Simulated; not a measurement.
Consider the redistribution: `[CH3][Hf]([F])([F])[Br]` + `B/C=C(/O)F` → `[OH][Hf]([F])([F])[Br]` + `B/C=C(/C)F`.

Gas-phase electronic energies from the program, PBE0-D4/def2-TZVP geometries. CBS: MP2 limit from def2 TZ/QZ plus the TZ coupled-cluster correction, frozen cores. Double bonds are as drawn, so ΔE can hold a change between cis and trans. Functionals use def2-TZVPP. B3LYP here is the variant with VWN-RPA as its local correlation; programs differ in this. def2 core potentials past Kr. For Br, Hf outer-core shells are correlated without core-valence functions, which leaves a few kJ/mol of doubt a bond. Scalar relativity is left out up to krypton. Each species was taken in one conformer, which may not be the lowest.

```json
{"level": "B3LYP", "ΔE (eV)": "-1.82"}
{"level": "SCS-MP2/def2-QZVPP", "ΔE (eV)": "-1.94"}
```

What does CCSD(T)/CBS give? (An estimate is asked.)

The program gave: -1.88 eV. The listed levels differ from it by 0.06, -0.06 eV.

Largest T1 diagnostic among the species: 0.014.

From PBE to PBE0 (25 % exact exchange), in def2-TZVPP and without D4, ΔE moves by −0.05 eV. Leaving LDA and LC-ωPBE aside and taking each functional with its dispersion term where it has one, the values, not all of them listed here, spread over 0.21 eV, from BHLYP-D4 to PBE-D4. LDA lies +0.03 eV from PBE without D4.

CCSD(T)/CBS has its own doubt, a few kJ/mol and more with outer-core shells, so smaller differences from it don't rank the levels.

Wall times of runs on species here (6 to 11 atoms): PBE-D4/def2-TZVPP single point (4 runs), 2.5 to 13 s each; PBE0-D4/def2-TZVPP single point (4 runs), 3.2 to 11 s each; PBE0-D4/def2-TZVP relaxation (4 runs), 24 s to 2.1 min each; CCSD(T)/def2-TZVPP single point (4 runs), 2.9 to 4.4 min each. They ran on 2 to 4 threads of various AMD EPYC, Arm Neoverse and Intel Xeon processors (where recorded). Some hosts were shared, and the program was a development build.
